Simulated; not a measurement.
Values are calculated unless marked as measured or tabulated.
Fr II, configuration [Rn].

Level of theory: Dirac Kohn-Sham, BLYP, spin-unpolarised, spherical densities, finite nucleus; Fermi nuclear charge, rms radius 5.6951 fm (a radial shooting solver on a logarithmic mesh with Libxc functionals).

Energy parts (eV):
total: -661765.30
kinetic: 787841.10
electron-nucleus: -1688242.35
Hartree: 250443.63
exchange-correlation: -11807.68

Orbitals (lengths in bohr, moments of r in powers of bohr; r(max) is where P^2 peaks; r(90%) holds 90 % of the orbital's charge):
| orbital | occ. | eigenvalue (eV) | r(90%) | r(max) | small-component weight |
|---|---|---|---|---|---|
| 1s1/2 | 2 | -101114.5 | 0.0273 | 0.008954 | 1.12e-01 |
| 2s1/2 | 2 | -18485.07 | 0.0969 | 0.05277 | 2.61e-02 |
| 2p1/2 | 2 | -17804.49 | 0.0843 | 0.03815 | 2.62e-02 |
| 2p3/2 | 4 | -14894.99 | 0.0969 | 0.04646 | 2.26e-02 |
| 3s1/2 | 2 | -4562.456 | 0.236 | 0.1486 | 8.87e-03 |
| 3p1/2 | 2 | -4250.795 | 0.227 | 0.1380 | 8.83e-03 |
| 3p3/2 | 4 | -3590.653 | 0.251 | 0.1546 | 7.78e-03 |
| 3d3/2 | 4 | -3082.183 | 0.226 | 0.1194 | 7.67e-03 |
| 3d5/2 | 6 | -2944.589 | 0.233 | 0.1239 | 7.40e-03 |
| 4s1/2 | 2 | -1107.001 | 0.502 | 0.3322 | 3.14e-03 |
| 4p1/2 | 2 | -968.6003 | 0.507 | 0.3287 | 3.04e-03 |
| 4p3/2 | 4 | -801.5764 | 0.557 | 0.3617 | 2.64e-03 |
| 4d3/2 | 4 | -576.9998 | 0.572 | 0.3508 | 2.43e-03 |
| 4d5/2 | 6 | -545.9224 | 0.588 | 0.3606 | 2.33e-03 |
| 4f5/2 | 6 | -252.3056 | 0.618 | 0.3121 | 1.98e-03 |
| 4f7/2 | 8 | -244.6852 | 0.626 | 0.3164 | 1.94e-03 |
| 5s1/2 | 2 | -225.6019 | 1.06 | 0.7050 | 9.33e-04 |
| 5p1/2 | 2 | -174.6877 | 1.13 | 0.7310 | 8.43e-04 |
| 5p3/2 | 4 | -138.8491 | 1.25 | 0.8043 | 7.11e-04 |
| 5d3/2 | 4 | -65.2623 | 1.50 | 0.8935 | 5.23e-04 |
| 5d5/2 | 6 | -60.2943 | 1.55 | 0.9196 | 4.94e-04 |
| 6s1/2 | 2 | -33.3268 | 2.53 | 1.581 | 1.93e-04 |
| 6p1/2 | 2 | -20.6081 | 2.99 | 1.775 | 1.41e-04 |
| 6p3/2 | 4 | -15.9883 | 3.43 | 2.003 | 1.08e-04 |

The highest occupied level is 6p3/2 at -15.988 eV. The electron density at the nucleus is 4.088e+06 e/bohr^3. Summed over all electrons, <r^2> = 65.67 bohr^2, which gives a Langevin (diamagnetic) susceptibility term of -52 x 10^-6 cm^3/mol. The density falls to 0.001 e/bohr^3 at r = 4.24 bohr. For comparison, the ionisation energy in NIST's Atomic Spectra Database is 22 eV (semi-empirical). In exact Kohn-Sham theory the highest level is minus the ionisation energy, but local and semilocal functionals leave it too shallow, through self-interaction and a potential that decays too fast; potentials with the right tail come closer.

The calculation behind this took 0.18 s (wall time) on one thread (processor not recorded).
